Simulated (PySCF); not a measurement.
BeClF. Atoms are numbered in the order given.

```xyz
3

Be     0.0000     0.0000    -0.6125
F      0.0000     0.0000    -1.9973
Cl     0.0000     0.0000     1.2015
```

The structure is a stationary point at PBE-D3(BJ)/def2-TZVP.

Method: B3LYP/def2-TZVPD (PySCF).

Atomic charges (e):

| atom | IAO | meta-Löwdin |
|---|---|---|
| Be1 | 1.62 | [?] |
| F2 | -0.87 | [?] |
| Cl3 | -0.75 | [?] |

Question: What belongs in the gaps? (The exact figures need the calculation; the answer reports its results.)

Answer: 
- Be1, meta-Löwdin: 1.47
- F2, meta-Löwdin: -0.80
- Cl3, meta-Löwdin: -0.67
